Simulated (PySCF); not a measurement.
Computed data sheet: `[H]/N=C\C/C([O-])=C/C(C)=O`

C6H8NO2 (charge -1).
Structure used (GFN2-xTB), in Å, numbered top down from 1:
```
atom  x, y, z in Å
C1     2.4411    1.2871    0.0503
C2     2.0180   -0.0011   -0.6411
O3     2.7820   -0.5300   -1.4655
C4     0.7555   -0.5372   -0.3049
C5    -0.1455   -0.0343    0.6254
O6    -0.0753    0.9750    1.3371
C7    -1.4476   -0.9158    0.7852
C8    -2.3416   -0.6054   -0.3455
N9    -3.3721    0.1294   -0.3591
H10    3.4712    1.5274   -0.2119
H11    2.3387    1.1843    1.1275
H12    1.7848    2.0971   -0.2620
H13    0.4895   -1.4517   -0.8220
H14   -1.1534   -1.9652    0.7842
H15   -1.9117   -0.6504    1.7389
H16   -2.0534   -1.0249   -1.3077
H17   -3.5874    0.5277    0.5581
```

Among its groups: ketone, imine and C=C double bond.

From GFN2-xTB geometry:

| Quantity | Value |
| --- | --- |
| Point group of the GFN2-xTB geometry | C1 |
| Rotational constants A, B, C of the GFN2-xTB geometry | 3.372, 0.846, 0.752 GHz |

From PBE0/pcSseg-1 ground state and GIAO shieldings, non-relativistic (PySCF):

| Item | Value |
| --- | --- |
| HOMO energy | -1.36 eV |
| LUMO energy | 3.49 eV |
| HOMO–LUMO gap | 4.85 eV |
| Lowest Hirshfeld atomic charge | -0.37 e on O3 |
| Highest Hirshfeld atomic charge | +0.09 e on C2/H17 |
| 13C chemical shifts (computed TMS as zero) by class | 192.1 (C2), 179.0 (C8), 176.9 (C5), 100.1 (C4), 67.0 (C7), 33.4 (C1) ppm |
| 1H chemical shifts (computed TMS as zero) by class | 9.33 (H17), 7.95 (H16), 4.52 (H13), 2.62 (H14/H15), 1.95 (H10/H11/H12) ppm |
| Isotropic shieldings of nuclei other than C and H, by class | -61 (N9), -164 (O3), -88 (O6) ppm |
| Mayer bond orders between heavy atoms | C1–C2 1.02, C2–O3 1.83, C2–C4 1.27, C4–C5 1.24, C5–O6 1.80, C5–C7 0.92, C7–C8 1.04, C8–N9 2.01 |

Monoisotopic mass of the ion (most abundant isotopes, electron mass counted): 126.0561 u.

With B = h/(8π²I), that is 505.379 GHz u Å² over I, the principal moments of inertia are 149.9, 597.5 and 672.1 u Å² (most abundant isotopes); the inertial defect Ic − Ia − Ib is -75.3 u Å² (zero for a rigid planar frame, negative otherwise). The rotational constants make it an asymmetric top with κ = (2B − A − C)/(A − C) = -0.93, nearer the prolate limit (−1).

The structure is a single GFN2-xTB conformer in the gas phase; no vibrational or solvent corrections. NMR classes are plain means over equivalent atoms (diastereotopic ones count apart unless rotation or inversion swaps them), as if these changed places fast; in this geometry the members of some classes differ. No diffuse functions stand in pcSseg-1, which bears on an anion's orbital energies.

The PBE0/pcSseg-1 NMR shielding run behind this (17 atoms in its input) took 31 s of wall time on one thread of Arm Neoverse V1, with a peak memory of 0.84 GiB. The host was shared with other jobs.
